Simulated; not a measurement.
Coulomb parameter of the 3d shell of the chromium ion Cr3+ in the model configuration [Ar] 3d2 4p1, as a second difference U = [E(n + 1) + E(n - 1) - 2 E(n)] / (1)^2 with all orbitals relaxed. "Bare": the charge of the atom changes with n. "Screened": the 4p shell takes up the change at fixed total charge, which measures U(3d,3d) + U(4p,4p) - 2 U(3d,4p). Calculated with a radial shooting solver on a logarithmic mesh with Libxc functionals: scalar-relativistic Kohn-Sham, PBE, spin-unpolarised, spherical densities, point nucleus. Estimate both.

Answer. U(bare) = 18.659 eV, U(screened by 4p) = 5.540 eV, against the Slater integral F0(3d,3d) = 24.009 eV with frozen orbitals.

Cost: 5 timed runs behind this needed 0.07 to 0.08 s of wall time each (median 0.08 s), on one thread (processor not recorded).
